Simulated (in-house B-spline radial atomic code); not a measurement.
Radial electron density of the plutonium ion Pu⁵⁺, [Rn] (5f5/2)3. Level of theory: Dirac-Hartree-Fock, average of the jj configuration, Fermi nucleus of rms radius 5.8948 fm; calculated with a radial B-spline atomic code at the basis-set limit.

Columns: r (bohr), 4πr²n(r) (electrons per bohr), bar.

```
0.000264     3.98 #
0.000329    5.526 #
0.000409    7.584 ##
0.000508    10.32 ##
0.000631    13.94 ###
0.000785    18.72 #####
0.000975    24.87 ######
 0.00121    32.69 ########
 0.00151    42.75 ##########
 0.00187    54.63 #############
 0.00233    69.09 #################
 0.00289    85.15 #####################
  0.0036    102.7 #########################
 0.00447    119.6 #############################
 0.00556    134.4 ################################
 0.00691    144.4 ###################################
 0.00858    147.6 ####################################
  0.0107    143.7 ###################################
  0.0133    135.5 #################################
  0.0165    129.3 ###############################
  0.0205      132 ################################
  0.0255    147.5 ####################################
  0.0317    169.5 #########################################
  0.0393    182.7 ############################################
  0.0489    175.6 ##########################################
  0.0608    155.5 #####################################
  0.0756    148.6 ####################################
  0.0939    165.9 ########################################
   0.117    178.4 ###########################################
   0.145    153.9 #####################################
    0.18      117 ############################
   0.224    115.2 ############################
   0.279    130.3 ###############################
   0.346    110.3 ###########################
    0.43    67.67 ################
   0.535    45.52 ###########
   0.665    40.59 ##########
   0.827    31.23 ########
    1.03    19.87 #####
    1.28    13.39 ###
    1.59    8.853 ##
    1.97    4.404 #
    2.45    1.368 
    3.05   0.2379 
    3.79  0.02102 
    4.71 0.0007962 
    5.85 1.072e-05
```

On this grid the curve has 4 maxima, near 0.00858, 0.0393, 0.117, 0.279 bohr.

The 6p1/2 radial function P(r) = rR(r), positive near the nucleus, with its small component Q(r) (sign convention: Q ≈ (P' + κP/r)/2c):

| r (bohr) | P | Q |
| --- | --- | --- |
| 0.000213 | 0.003068 | 0.008534 |
| 0.000329 | 0.004715 | 0.01177 |
| 0.000508 | 0.006987 | 0.01605 |
| 0.000785 | 0.01028 | 0.02167 |
| 0.00121 | 0.01519 | 0.02884 |
| 0.00187 | 0.02287 | 0.03775 |
| 0.00289 | 0.03507 | 0.04804 |
| 0.00447 | 0.0546 | 0.0585 |
| 0.00691 | 0.08477 | 0.06619 |
| 0.0107 | 0.1272 | 0.06594 |
| 0.0165 | 0.1728 | 0.05125 |
| 0.0255 | 0.1883 | 0.01882 |
| 0.0393 | 0.1089 | -0.02062 |
| 0.0608 | -0.1004 | -0.03818 |
| 0.0939 | -0.2636 | -0.01114 |
| 0.145 | -0.03272 | 0.02487 |
| 0.224 | 0.3619 | 0.0109 |
| 0.346 | 0.006686 | -0.01816 |
| 0.535 | -0.5524 | -0.004027 |
| 0.827 | 0.1425 | 0.01226 |
| 1.28 | 0.972 | 0.004279 |
| 1.97 | 0.6498 | -0.001553 |
| 3.05 | 0.1262 | -0.0006582 |
| 4.71 | 0.005036 | -3.414e-05 |

Time and hardware: the run behind this took 1.7 s of wall time on one thread (processor not recorded).
